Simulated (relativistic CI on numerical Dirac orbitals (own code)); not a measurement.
**Energy levels of No XV**

Method of calculation: Dirac-Coulomb-Breit CI, orbitals from a KLI potential per configuration, QED by a radiative potential, unscaled Slater integrals (own radial code, finite nucleus).

Configuration list (outside the closed core [Xe] 4f14 5d10): 5f7.6s2.6p, 5f8.6s2, 5f7.6s2.6d, 5f9.6p, 5f9.6s, 5f7.6s2.7s, 5f8.6s.7s, 5f6.6s2.7s2, 5f7.6s2.8s. The list is cut by size and lacks configurations that can hold low levels.

```
No.  Configuration  Term  J  E (cm⁻¹)   %  Next component (%)  Landé g
  1     5f7.6s2.6p    9P  3       0.0  55               24 7P    2.057
  2     5f7.6s2.6p    7P  4   12755.4  36               27 9P    1.695
  3     5f7.6s2.6p    3D  3   31150.0  12               11 5P    1.363
  4     5f7.6s2.6p    5I  4   37097.9  16               13 3H    1.015
  5     5f7.6s2.6p    7D  2   41355.4  34               19 7F    1.649
  6     5f7.6s2.6p    5H  3   42615.6  14               13 7F    1.145
  7     5f7.6s2.6p    7D  1   44175.1  49               22 5P    2.420
  8     5f7.6s2.6p    5H  4   45521.6  14               13 7K    1.053
  9     5f7.6s2.6p    7K  5   46494.1  26               17 5I    0.963
 10     5f7.6s2.6p    5P  3   48202.2  16               14 5H    1.221
 11     5f7.6s2.6p    7F  4   50014.1  12               12 5F    1.207
 12     5f7.6s2.6p    7K  6   50153.4  26               21 7I    1.071
 13     5f7.6s2.6p    7I  8   51688.8  21               20 5K    1.216
 14     5f7.6s2.6p    7I  7   52141.8  24               21 7K    1.152
 15     5f7.6s2.6p    5K  9   53173.2  35               18 3L    1.174
 16     5f7.6s2.6p    5F  5   56774.7  17               14 5H    1.243
 17     5f7.6s2.6p    5P  2   59141.5  17               16 5D    1.550
 18     5f7.6s2.6p    5D  3   59534.3  17               14 7D    1.382
 19     5f7.6s2.6p    5H  4   59942.1  19               12 7I    1.197
 20     5f7.6s2.6p    5I  5   60028.5  12               12 5H    1.136
 21     5f7.6s2.6p    5H  3   61558.0  17               14 5G    0.978
 22     5f7.6s2.6p    7F  0   61798.1  73               24 5D         
 23     5f7.6s2.6p    5D  4   62826.9  16               13 5F    1.238
 24     5f7.6s2.6p    7F  1   63642.0  49               17 5D    1.578
 25     5f7.6s2.6p    5I  6   63807.4  16               16 5H    1.142
 26     5f7.6s2.6p    5I  8   64132.1  22               15 5K    1.159
 27     5f7.6s2.6p    7G  2   64235.0  16               16 7D    1.135
 28     5f7.6s2.6p    5I  7   64422.9  20               17 7H    1.162
 29     5f7.6s2.6p    5F  2   65182.9  18               15 7F    1.211
 30     5f7.6s2.6p    7F  4   66109.3  12               10 5F    1.121
 31     5f7.6s2.6p    5H  6   67511.4  18               15 7H    1.231
 32     5f7.6s2.6p    5F  5   68888.2  13               11 5H    1.161
 33     5f7.6s2.6p    7I  3   70550.9  16               15 5H    1.057
 34     5f7.6s2.6p    5F  5   70880.5  23               15 7D    1.280
 35     5f7.6s2.6p    3N  9   70885.3  23               22 5O    0.985
 36     5f7.6s2.6p    5F  1   71610.0  41               33 7G    0.124
 37     5f7.6s2.6p    3H  6   71713.8  15               14 3I    1.069
 38     5f7.6s2.6p    5G  2   72179.6  20               14 7H    0.959
 39     5f7.6s2.6p    5P  3   72188.3  16               11 3D    1.369
 40     5f7.6s2.6p    5G  4   72963.3  14               14 5H    1.163
 41     5f7.6s2.6p    3M  8   73372.2  18               17 7H    1.074
 42     5f7.6s2.6p    5H  7   74997.0  16               11 3I    1.129
 43     5f7.6s2.6p    5I  7   75724.5  15               11 3L    1.086
 44     5f7.6s2.6p    3H  4   76687.3  14               12 3G    1.040
 45     5f7.6s2.6p    5G  5   76723.9  15               14 5H    1.143
```

Energies count from the lowest computed level.

The mean weight of the leading LS term, summed over parents, in these 45 levels is 22 %, and that of the leading jj configuration (from the same eigenvectors) 52 %, so jj coupling describes them better and the LS labels are nominal.

At this charge energies of transitions that change n are usually good to better than 1 %, and those within a shell (Δn = 0) to a few per cent. Terms inside the open d or f shell come out 10 to 20 % too wide with unscaled integrals. Levels and lines within the n = 5 or 6 shells can be off by up to 10 % or somewhat more, and those that change n by about 2 %, since core polarisation is missing.

LS names give the leading component of a level, which can be under half, so a name can repeat, a term be missing and a line seem to break the LS rules.

Timing: the run behind this needed 17 s of wall time on one thread (processor not recorded).
